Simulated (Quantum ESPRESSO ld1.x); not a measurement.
Results of a calculation; reference values are marked as such.
All-electron atom: Es IV in [Rn] 5f10. Code: ld1.x of Quantum ESPRESSO 7.5. Model: Dirac Kohn-Sham, PBE, spin-unpolarised, spherical densities, point nucleus; open shells fill j = l - 1/2 first.

Unscreened Slater integrals over Kohn-Sham orbitals (hartree). Large and small components are both included.

integral,value
"F0(5f7/2,5f7/2)",0.81943
"F2(5f7/2,5f7/2)",0.40493
"F4(5f7/2,5f7/2)",0.26381
"F6(5f7/2,5f7/2)",0.19351
"F0(5f7/2,5f5/2)",0.83099
"F2(5f7/2,5f5/2)",0.41094
"F4(5f7/2,5f5/2)",0.26791
"G2(5f7/2,5f5/2)",0.41028
"G4(5f7/2,5f5/2)",0.26756
"G6(5f7/2,5f5/2)",0.19635
"F0(5f7/2,6p3/2)",0.62650
"F2(5f7/2,6p3/2)",0.26781
"G2(5f7/2,6p3/2)",0.16667
"G4(5f7/2,6p3/2)",0.12415
"F0(5f7/2,6p1/2)",0.70275
"G4(5f7/2,6p1/2)",0.17383
"F0(5f5/2,5f5/2)",0.84302
"F2(5f5/2,5f5/2)",0.41756
"F4(5f5/2,5f5/2)",0.27250
"F0(5f5/2,6p3/2)",0.63104
"F2(5f5/2,6p3/2)",0.26490
"G2(5f5/2,6p3/2)",0.15889
"G4(5f5/2,6p3/2)",0.11926
"F0(5f5/2,6p1/2)",0.70929
"G2(5f5/2,6p1/2)",0.23290
"F0(6p3/2,6p3/2)",0.54765
"F2(6p3/2,6p3/2)",0.30026
"F0(6p3/2,6p1/2)",0.58755
"G2(6p3/2,6p1/2)",0.29557
"F0(6p1/2,6p1/2)",0.64254

Time and hardware: the calculation behind this took 0.91 s of wall time on one thread of Intel Xeon at 2.6 GHz. The host was shared, so the time is rough.
